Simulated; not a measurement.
Isolated molecules relaxed with PBE0-D4/def2-TZVP; ΔE leaves out vibrations. CBS: MP2 limit from def2 TZ/QZ plus the TZ coupled-cluster correction, frozen cores. Double bonds are as drawn, so ΔE can hold a change between cis and trans. Functionals use def2-TZVPP. B3LYP here is the variant with VWN-RPA as its local correlation; programs differ in this. Each species was taken in one conformer, which may not be the lowest.

Reaction (formal exchange of groups at a B–C bond): `COB(C)OC` + `N/C=C\F` → `COB(N)OC` + `C/C=C\F`

Is it downhill or uphill in electronic energy at CCSD(T)/CBS, and by how much? (An estimate is asked.)

The calculation gave: Downhill: ΔE = -1.07 eV.

What do these levels give: B3LYP-D4, ωB97M-V, PBE, r2SCAN, MP2/def2-QZVPP, CCSD/CBS(def2)? (Estimate.)

The calculation gave: B3LYP-D4 -1.02, ωB97M-V -1.04, PBE -0.94, r2SCAN -1.01, MP2/def2-QZVPP -1.09, CCSD/CBS(def2) -1.09 eV.

Largest T1 diagnostic among the species: 0.012.

In def2-TZVPP, CCSD(T) changes the Hartree–Fock value by +0.11 eV (the triples alone add +0.02 eV) and MP2 changes it by +0.08 eV. From PBE to PBE0 (25 % exact exchange), in def2-TZVPP and without D4, ΔE moves by −0.07 eV.

Wall times of runs on species here: PBE0-D4/def2-TZVP vibrational analysis (2 runs), 64 s to 2.2 min each. They ran on 2 to 8 threads of Arm Neoverse V1 or Arm Neoverse V2. Shared hosts; development build.
